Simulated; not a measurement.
System: BAsH5F, charge 0, singlet. BAsH5F (SMILES BF.[AsH3]).
B3LYP-D3(BJ)/def2-TZVP minimum from the program:
```
As
H 1 1.5191
H 1 1.5193 2 94.30
H 1 1.5193 2 94.30 3 -94.69
B 1 2.8055 2 117.26 3 132.59
F 5 1.3360 1 101.24 2 -179.20
H 5 1.1943 6 117.92 1 96.23
H 5 1.1943 7 122.91 6 -166.94
```

Total energies in cc-pVDZ, 20 correlated electrons, 16 frozen orbitals. UHF or UKS for unpaired electrons; spin-orbit terms are left out. Cores are frozen in correlated methods (noble-gas shells, and filled d and f shells in the p block). No relativity.

```json
[
 {"method": "HF", "program": "unnamed code", "energy (Eh)": "-2361.22151", "minus CCSDT(Q) (mEh)": "459.66"},
 {"method": "MP2", "program": "unnamed code", "energy (Eh)": "-2361.62602", "minus CCSDT(Q) (mEh)": "55.15"},
 {"method": "CCSD", "program": "unnamed code", "energy (Eh)": "-2361.67052", "minus CCSDT(Q) (mEh)": "10.65"},
 {"method": "CCSD(T)", "program": "unnamed code", "energy (Eh)": "-2361.67951", "minus CCSDT(Q) (mEh)": "1.66"},
 {"method": "CCSDT(Q)", "program": "unnamed code", "energy (Eh)": "-2361.68117", "minus CCSDT(Q) (mEh)": "0.00"}
]
```

Rough core times of the program's runs on a shared machine: CCSD(T) under 20 s, CCSDT(Q) 7 min.
